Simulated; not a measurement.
Results of a calculation; reference values are marked as such.
Task: Isoelectronic series with 44 electrons, all held in the configuration [Kr] 4d7 5s1, which need not be the ground one along the series. Level of theory: scalar-relativistic Kohn-Sham, SCAN, spin-polarised, spherical densities, finite nucleus; open shells are filled with parallel spins first (spin-orbit coupling, left out, can overturn this in heavy ions); meta-GGA in the generalised Kohn-Sham scheme; Fermi nuclear charge, rms radius of each element as measured or else 0.836 A^(1/3) + 0.57 fm (a radial shooting solver on a logarithmic mesh with Libxc functionals). Total energies (hartree) and orbital eigenvalues (Ry):

ion    E (hartree)    4d down      5s up      4d up    4p down
Ru     -4531.73919   -0.25906   -0.38382   -0.45905   -3.40274
Ag3+   -5314.20995   -3.40890   -2.55141   -3.68103   -7.50532
I9+    -7091.89631  -14.13872   -9.79846  -14.52776  -20.25534
Er24+  -12830.1928  -62.35180  -42.68223  -63.00008  -74.24993
Hg36+  -18866.6875  -122.0246  -84.40377  -122.8760  -139.8781
Bi39+  -20596.5704  -139.8677  -97.11421  -140.7702  -159.4816
Rn42+  -22420.8377  -158.8868  -110.7880  -159.8407  -180.3943

Estimate the row of Sn6+.

Result: E (hartree) -6167.34227; 4d down -8.11541; 5s up -5.73189; 4d up -8.44849; 4p down -13.20781.

Time and hardware: 8 timed runs behind this took 0.28 to 1.8 s of wall time each (median 0.35 s), on one thread (processor not recorded).
